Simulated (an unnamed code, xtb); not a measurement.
## C4H6N2SSe: which of two isomers lies lower

We compare a, `[SeH]CCc1ncsn1`, a singlet, with b, `CSc1n[se]nc1C`, a singlet. Both are isolated molecules in the gas phase, relaxed with PBE0-D3(BJ)/def2-SVP; the shapes shown needn't be the lowest conformers.

a (Å):

```xyz
14

C    -1.9987   -1.3089    0.0681
C    -0.5161   -1.6460    0.1559
C     0.2704   -0.9043   -0.8771
C     1.0172    0.8880   -1.8551
N     0.2888    0.4664   -0.8652
N     0.9345   -1.5359   -1.8164
S     1.6648   -0.4053   -2.7835
Se   -3.1025   -2.2265    1.3923
H    -2.5408   -1.5035    2.5444
H    -2.4126   -1.6268   -0.9009
H    -2.1597   -0.2257    0.1550
H    -0.1333   -1.3648    1.1508
H    -0.3495   -2.7230    0.0240
H     1.2043    1.9416   -2.0777
```

b (Å):

```xyz
14

C    -2.5023   -1.6543    1.0776
C    -0.8180   -0.9969   -0.9548
C     0.2988   -0.3882   -1.6819
C     1.2942    0.5148   -1.0347
N    -1.6180   -1.7659   -1.6318
N     0.3625   -0.6932   -2.9446
S    -1.0277   -0.6735    0.7542
Se   -1.0079   -1.7964   -3.3321
H    -2.3146   -2.7132    0.8561
H    -3.3407   -1.2999    0.4634
H    -2.7318   -1.5246    2.1435
H     2.0344    0.8468   -1.7725
H     0.7939    1.3954   -0.6009
H     1.8102   -0.0042   -0.2110
```

Quicker runs give these differences E(b) − E(a): GFN2-xTB −16.5 kJ/mol; HF/STO-3G −17.4 kJ/mol (at GFN2-xTB geometries); r2SCAN-D4/def2-SVP +13.2 kJ/mol (at GFN2-xTB geometries).

**Question.** Estimate which is lower in electronic energy at CCSD(T)/def2-SVP + ΔMP2/def2-TZVPP, and by roughly how much.

**Answer.** The CCSD(T)/def2-SVP + ΔMP2/def2-TZVPP calculation puts structure a lower, by 14.2 kJ/mol.

How the difference moves with the method:

```tsv
level	geometry	E(b) − E(a) (kJ/mol)	departure from the last row (kJ/mol)	job, with rough time for the two
GFN2-xTB	GFN2-xTB	−16.5	−30.7	optimisation
HF/STO-3G	GFN2-xTB	−17.4	−31.6	single point, 0.66 s
r2SCAN-D4/def2-SVP	GFN2-xTB	+13.2	−1.0	single point, 6.1 s
PBE0-D3(BJ)/def2-SVP	PBE0-D3(BJ)/def2-SVP	+20.1	+5.9	optimisation, 51 s
HF/def2-SVP	PBE0-D3(BJ)/def2-SVP	+51.2	+37.0	part of the CCSD(T) run
MP2/def2-SVP	PBE0-D3(BJ)/def2-SVP	+22.0	+7.8	part of the CCSD(T) run
CCSD(T)/def2-SVP	PBE0-D3(BJ)/def2-SVP	+30.1	+15.9	single point
CCSD(T)/def2-SVP + ΔMP2/def2-TZVPP	PBE0-D3(BJ)/def2-SVP	+14.2		single point, 3 min
```

As drawn, b has 2 C–S, 2 N∷Se, 1 C∷C, 1 C–H in place of 1 C–Se, 1 C–C, 1 C∷N, 1 C∷S, 1 N∷S, 1 Se–H (∷ is an aromatic bond).

GFN2-xTB, HF/STO-3G put the two in the other order. The largest departure from CCSD(T)/def2-SVP + ΔMP2/def2-TZVPP is that of HF/def2-SVP, 37.0 kJ/mol. The last row adds to CCSD(T) the change of the MP2 difference between the two basis sets, here −15.9 kJ/mol, a large step that makes the value less sure.

With thermal terms from frequencies at re-optimised GFN2-xTB minima (ideal gas, soft modes damped towards free rotors, one conformer each, 298.15 K, 1 atm): the zero-point term adds +4.7 kJ/mol; ΔH is +20.6 and ΔG +18.2 kJ/mol.

The correlated steps freeze 20 core orbitals; the filled d shell of Se is correlated, in a basis made for valence electrons. Programs: unnamed code, xtb 6.7.1; the last row on 4 threads of Arm Neoverse V2 on a shared host.

Wall times with 14 atoms in the input: unnamed code (10 runs), 0.32 to 76 s each. They ran on 4 threads of Arm Neoverse V2. The machines were shared with other jobs. The unnamed code was a development build.
